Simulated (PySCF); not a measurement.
# C2H4O, SMILES `[CH2]O[CH2]` (charge 0, multiplicity 3)

Calculation: PySCF with B3LYP-D3(BJ)/def2-TZVP.

```
Item                                                  Value
-----------------------------  ----------------------------
highest occupied spin orbital                      -4.78 eV
dipole moment                                     0.127 e·Å
total energy                                   -153.7667 Ha
cost                           very roughly 50 core-seconds
```

Bonded distances (Å): C1–O2 1.372, C1–H4 1.084, C1–H5 1.079, O2–C3 1.372, C3–H6 1.079, C3–H7 1.084. Bond angles (°): O2–C1–H4 117.5, O2–C1–H5 113.4, H4–C1–H5 122.4, C1–O2–C3 115.3, O2–C3–H6 113.4, O2–C3–H7 117.5, H6–C3–H7 122.4.
Charge 0, spin multiplicity 3.
